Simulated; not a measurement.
The multiplicity was assumed; other spin states weren't computed. The geometry has Ih symmetry (within 0.05 Å) and had no frequency check at the DFT level, so a distortion to lower symmetry isn't ruled out.

Cartesian coordinates (Å):
```xyz
13

Si     0.0004    -0.0001     0.0001
Al    -1.2622     2.0306     1.1436
Al     0.8304     2.4313    -0.6522
Al    -0.8331    -2.4304     0.6508
Al     1.6052    -1.4246     1.5550
Al    -1.6050     1.4234    -1.5555
Al     1.3383     1.3327     1.8596
Al    -0.7844    -0.3531     2.5069
Al     1.2635    -2.0307    -1.1423
Al    -1.3382    -1.3330    -1.8593
Al     0.7851     0.3511    -2.5071
Al     2.6038     0.2976    -0.3969
Al    -2.6035    -0.2946     0.3975
```
Charge 0, spin multiplicity 1.

Task: Give the dipole moment, vertical ionisation energy (Delta-SCF) and vertical electron affinity (Delta-SCF) at the level PBE0-D3(BJ)/def2-SVPD // B3LYP-D3(BJ)/def2-SVP.

Result: 
| Item | Result |
|---|---|
| dipole moment | 0.00 D |
| vertical ionisation energy (Delta-SCF) | 7.01 eV |
| vertical electron affinity (Delta-SCF) | 1.63 eV |
